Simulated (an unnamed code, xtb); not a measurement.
One start, two levels: C2H12Si3 (intended: SMILES C[C@H]([SiH3])[SiH2][SiH3]), H16 moved onto Si3.

```xyz
17

C      1.1440    -0.8984    -0.4837
C      0.4116     0.0409     0.4721
Si    -0.2852    -0.9143     1.9258
Si    -0.9928     0.9269    -0.4001
Si    -0.1854     2.2837    -1.9807
H      0.4501    -1.6615    -0.8982
H      1.9707    -1.4156     0.0486
H      1.5874    -0.3221    -1.3228
H      1.1230     0.8004     0.8593
H     -0.9638     0.0130     2.8434
H      0.8101    -1.5895     2.6373
H     -1.2457    -1.9168     1.4409
H     -1.8970    -0.0594    -1.0098
H     -1.7401     1.7335     0.5762
H      0.5282     1.4886    -2.9907
H      0.5809    -1.5153     0.9012
H     -1.2959     3.0059    -2.6187
```
Charge 0, spin multiplicity 1.

With GFN2-xTB (xtb) the first stationary point (minimum) lies 64.9 kcal/mol below the start; it keeps the bonding that the shown geometry already has, which is not the intended one; point group C1.

### Question
What does PBE0/def2-TZVP, restricted in the unnamed code give from the same start?

### Answer
A different structure: the first stationary point (very flat minimum (lowest mode 16 cm⁻¹; its symmetry is not resolved)) lies 107.5 kcal/mol below the start; it ends as a complex of C2H8Si + H4Si2 (closest contact Si4···H12 2.2 Å); point group C1.
Bond lengths (Å): C1–C2 1.526, C1–H6 1.093, C1–H7 1.092, C1–H8 1.093, C2–Si3 1.870, C2–H9 1.095, C2–H16 1.096, Si3–H10 1.484, Si3–H11 1.489, Si3–H12 1.510, Si4–Si5 2.241, Si4–H13 1.490, Si4–H14 1.489, Si4–H17 1.705 (the first ones only); angles (°): C2–C1–H6 111.6, C2–C1–H7 111.3, C2–C1–H8 111.4, H6–C1–H7 107.5, H6–C1–H8 107.5, H7–C1–H8 107.4, C1–C2–Si3 113.8, C1–C2–H9 110.7, C1–C2–H16 110.6, Si3–C2–H9 108.1, Si3–C2–H16 107.4, H9–C2–H16 106.0, C2–Si3–H10 113.1, C2–Si3–H11 111.4 (the first ones only); closest contact between the pieces: Si4···H12 2.22. PBE0: Another start of this set ends 63.3 kcal/mol lower at this level (C[SiH2]C([SiH3])[SiH3]; C1).
PBE0: Distances between the pieces and their soft modes are only loosely converged. Bonds are judged by distance (1.2 times the sum of covalent radii, 1.32 for bridging hydrogen, 1.5 where pieces are held stiffly; atoms across a flat four-ring of two O, N, S or halogen bridges, and doubly bridged s-block atoms, are not joined).
